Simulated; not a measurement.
Reactions of C$_{3}$H$_{10}$BN, SMILES `CCBNC`.

Computed with an electronic-structure code on PBE0-D4/def2-TZVP structures; ΔE is electronic, products minus reactants. CBS: MP2 limit from def2 TZ/QZ plus the TZ coupled-cluster correction, frozen cores. This one scheme is used for every species. def2 core potentials past Kr. For Te outer-core shells are correlated without core-valence functions, which leaves a few kJ/mol of doubt a bond. Each species was taken in one conformer, which may not be the lowest.

**Question.** Order these by ΔE at CCSD(T)/CBS, lowest first. (Best estimate.)
A. `CCBNC` + HCl → `CNBCl` + `CC`
B. `CCBNC` + H₂ → `CBNC` + CH₄
C. `CCBNC` + H–F → `CNBF` + `CC`
D. `CCBNC` + `OCF` → `CNBOCF` + `CC`
E. `CCBNC` → `BNC` + `C=C`
F. `CCBNC` + `SC[TeH]` → `CCBS` + `CNC[TeH]`
G. `CCBNC` → `CB(C)CN`
H. `CCBNC` + `[CH3][Al]([OH])[F]` → `C[O][Al]([CH3])[F]` + `CBNC`

**Answer.** C (-131.3 kJ/mol), D (-108.2 kJ/mol), A (-92.5 kJ/mol), B (-75.5 kJ/mol), H (+54.4 kJ/mol), F (+66.7 kJ/mol), G (+89.2 kJ/mol), E (+141.7 kJ/mol).

Largest T1 diagnostic: 0.012, for `BNC`.

Wall-clock times of runs on species here: PBE0-D4/def2-TZVP vibrational analysis (17 runs), 0.15 s to 4.3 min each. They ran on 2 to 4 threads of AMD EPYC 7R13 or Arm Neoverse V2 (where recorded). Some shared hosts; development build.
